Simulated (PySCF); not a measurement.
Al2(mu-NH2)2(Br)4 (Al2Br4H4N2), SMILES [NH2][Al]([Br])[Br].[NH2][Al]([Br])[Br] (of the two monomers; the molecule is their bridged dimer), neutral, multiplicity 1. Atoms are numbered in the order given.

```xyz
12

Al     0.0000     0.0000     1.4036
Al     0.0000     0.0000    -1.4036
N      1.3520     0.0000     0.0000
H      1.9624     0.8218     0.0000
H      1.9624    -0.8218     0.0000
Br     0.0000    -1.9868     2.5044
Br     0.0000     1.9868     2.5044
N     -1.3520     0.0000     0.0000
H     -1.9624     0.8218     0.0000
H     -1.9624    -0.8218     0.0000
Br     0.0000    -1.9868    -2.5044
Br     0.0000     1.9868    -2.5044
```
Charge 0, spin multiplicity 1.

The structure is a stationary point at B3LYP-D3(BJ)/def2-SVP. The isomer is the one that the SMILES or the coordinates give; other isomers of the formula were not compared. Other conformers were not sampled.

Computed with r2SCAN/def2-SVP in PySCF.

ESP charges are fitted to the potential on shells at 1.4 to 2.0 van der Waals radii. Atomic charges (e):

```
atom    IAO  ESP fit  Löwdin  Mulliken  meta-Löwdin
----  -----  -------  ------  --------  -----------
Al1    0.86     0.24    0.15         ?         0.78
Al2    0.86     0.24    0.15         ?         0.78
N3    -0.82    -0.43   -0.16         ?        -0.65
H4     0.29     0.28    0.11         ?         0.25
H5     0.29     0.28    0.11         ?         0.25
Br6   -0.31    -0.19   -0.10         ?        -0.32
Br7   -0.31    -0.19   -0.10         ?        -0.32
N8    -0.82    -0.43   -0.16         ?        -0.65
H9     0.29     0.28    0.11         ?         0.25
H10    0.29     0.28    0.11         ?         0.25
Br11  -0.31    -0.19   -0.10         ?        -0.32
Br12  -0.31    -0.19   -0.10         ?        -0.32
```

Problem. Some entries are withheld; supply them. (An estimate is asked for; the answer gives what the named calculation found.)

Solution. 
- Al1, Mulliken: 0.78
- Al2, Mulliken: 0.78
- N3, Mulliken: -0.54
- H4, Mulliken: 0.20
- H5, Mulliken: 0.20
- Br6, Mulliken: -0.32
- Br7, Mulliken: -0.32
- N8, Mulliken: -0.54
- H9, Mulliken: 0.20
- H10, Mulliken: 0.20
- Br11, Mulliken: -0.32
- Br12, Mulliken: -0.32
